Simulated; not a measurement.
A set of 12 reactions (substitution), with CCSD(T)/CBS values in kJ/mol:

```json
{"reaction": "`CC(C)(F)F` + `[OH][InH][Cl]` → `C[O][InH][Cl]` + `CC(F)F`", "ΔE": "88.2"}
{"reaction": "`C=CNCC` + `BN` → `BNC=C` + `CCN`", "ΔE": "5.3"}
{"reaction": "`OC[CH2][GaH2]` + `[AsH3]` → `OCC[AsH2]` + `[GaH3]`", "ΔE": "52.4"}
{"reaction": "`CCCCCCCCC` + NH₃ → `CCCN` + `CCCCCC`", "ΔE": "29.4"}
{"reaction": "`[CH3][Sb]([CH3])[SiH3]` + `C=C(N)[SiH3]` → `C=C([SiH3])NC` + `[CH3][SbH][SiH3]`", "ΔE": "55.3"}
{"reaction": "`CCCCCCCO` + HBr → `CCCCBr` + `CCCO`", "ΔE": "2.5"}
{"reaction": "`C/C=C(/C)F` + `[SiH3][SeH]` → `C[Se][SiH3]` + `C=C(C)F`", "ΔE": "13.6"}
{"reaction": "`C[BH][GaH][CH3]` + `CB(C)N` → `CNB(C)C` + `C[BH][GaH2]`", "ΔE": "71.3"}
{"reaction": "`FCC(F)(F)C(F)(F)C(F)F` + `B[NH][GeH3]` → `B[N]([GeH3])CF` + `FC(F)C(F)(F)C(F)F`", "ΔE": "7.3"}
{"reaction": "`CN[CH2][SnH3]` + `[CH3][SnH]([F])[SH]` → `C[S][SnH]([CH3])[F]` + `N[CH2][SnH3]`", "ΔE": "-9.3"}
{"reaction": "`F[CH2][AlH][F]` + NH₃ → `NCF` + `[F][AlH2]`", "ΔE": "5.4"}
{"reaction": "`C[O][Sc]([OH])[OH]` + `NC[TeH]` → `CNC[TeH]` + `[OH][Sc]([OH])[OH]`", "ΔE": "-25.3"}
```

Isolated molecules relaxed with PBE0-D4/def2-TZVP; ΔE leaves out vibrations. CCSD(T)/CBS adds triple-zeta CCSD(T) − MP2 to the extrapolated MP2 energy (def2 sets, frozen cores). This one scheme is used for every species. DFT in def2-TZVPP. Elements past krypton have def2 core potentials. For As, Br, Ga, Ge, In, Sb, Sc, Se, Sn, Te outer-core shells are correlated without core-valence functions, which leaves a few kJ/mol of doubt a bond. Scalar relativity is left out up to krypton. Each species was taken in one conformer, which may not be the lowest. Close contacts that the SMILES don't draw, and that count in the energies: Ga···O 2.21 Å in `OC[CH2][GaH2]`.

Q: Give the mean, mean absolute and largest difference (level minus CCSD(T)/CBS, kJ/mol) for: r2SCAN-D4, ωB97X-V, B2PLYP, PBE, PBE0, HF/def2-TZVPP, MP2/def2-TZVPP, SCS-MP2/def2-TZVPP, CCSD/def2-TZVPP, CCSD(T)/def2-TZVPP, MP2/def2-QZVPP, HF/CBS(def2), MP2/CBS(def2), CCSD/CBS(def2). (Estimate.)

A: the program gave:
| level | mean | mean absolute | largest |
| --- | --- | --- | --- |
| r2SCAN-D4 | -0.5 | 3.1 | -7.0 |
| ωB97X-V | -2.3 | 4.5 | -10.2 |
| B2PLYP | -2.8 | 4.4 | -9.3 |
| PBE | -3.5 | 5.4 | -12.3 |
| PBE0 | -2.9 | 4.8 | -10.9 |
| HF/def2-TZVPP | -6.4 | 9.7 | -18.0 |
| MP2/def2-TZVPP | -0.3 | 2.3 | -4.2 |
| SCS-MP2/def2-TZVPP | -2.2 | 2.9 | -6.1 |
| CCSD/def2-TZVPP | -1.3 | 2.9 | -6.4 |
| CCSD(T)/def2-TZVPP | -1.0 | 2.2 | -5.3 |
| MP2/def2-QZVPP | 0.2 | 2.7 | -4.5 |
| HF/CBS(def2) | -6.5 | 9.9 | -17.8 |
| MP2/CBS(def2) | 0.7 | 3.2 | 6.5 |
| CCSD/CBS(def2) | -0.3 | 0.8 | -2.0 |

The largest T1 diagnostic in the set is 0.016, for `[OH][Sc]([OH])[OH]` (customary mark 0.02).

CCSD(T)/CBS is a level of theory with its own doubt, and the functionals carry their triple-zeta basis error, so these figures describe this set and don't rank the functionals.

Wall-clock times of runs on species here (2 to 29 atoms): PBE0-D4/def2-TZVPP single point (47 runs), 0.3 to 13 s each on 2 to 4 threads, plus one NVIDIA H100 GPU for 8 of the runs; wB97X-V/def2-TZVPP single point (47 runs), 0.8 to 18 s each on 2 to 4 threads, plus one NVIDIA H100 GPU for 8 of the runs; PBE0-D4/def2-TZVP relaxation (47 runs), 1.4 to 58 s each on 2 to 4 threads, plus one NVIDIA H100 GPU for 8 of the runs; PBE0-D4/def2-TZVP vibrational analysis (39 runs), 3 s to 6.4 min each on 2 to 4 threads, plus one NVIDIA H100 GPU for 4 of the runs. They ran on various AMD EPYC, Arm Neoverse and Intel Xeon processors (where recorded). Some hosts and some GPUs were shared, so the times are rough. The program was a development build.
